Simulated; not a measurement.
One start relaxed at several levels (unnamed code in 6-31G; correlated levels with the program's default frozen cores; the program runs restricted): PH5, start shape: trigonal bipyramidal.

```xyz
6

P      0.0000     0.0000     0.0000
H      0.0000     0.0000     1.4327
H      0.0000     0.0000    -1.4327
H      1.4327     0.0000     0.0000
H     -0.7163     1.2407     0.0000
H     -0.7163    -1.2407     0.0000
```
Charge 0, spin multiplicity 1.

FCI started from a stationary point reached with frozen-core CCSD(T)/6-31G. Bonds are judged by distance (1.2 times the sum of covalent radii, 1.32 for bridging hydrogen, 1.5 where pieces are held stiffly; atoms across a flat four-ring of two O, N, S or halogen bridges, and doubly bridged s-block atoms, are not joined).

```csv
level,first stationary point,lowering from it (kcal/mol),final structure,point group,P–H bonds (Å),lowest mode (cm⁻¹),"rough cost (core-s, shared machine)"
HF,minimum,0.0,"same bonds, trigonal bipyramidal",D3h,1.431 to 1.541,608,3
PBE0,minimum,0.0,"same bonds, trigonal bipyramidal",D3h,1.459 to 1.547,464,4
MP2,minimum,0.0,"same bonds, trigonal bipyramidal",D3h,1.456 to 1.549,519,4
CCSD(T),minimum,0.0,"same bonds, trigonal bipyramidal",D3h,1.478 to 1.560,414,6
FCI,minimum,0.0,"same bonds, trigonal bipyramidal",D3h,1.479 to 1.561,411,6000 (from a pre-relaxed start)
```

PBE0: Another start of this set ends 63.3 kcal/mol lower at this level (H3P + H2, closest contact P···H 3.36 Å; Cs).
FCI: Full CI is exact only within this basis and frozen core, and gives the lowest state of the symmetry of its starting determinant.
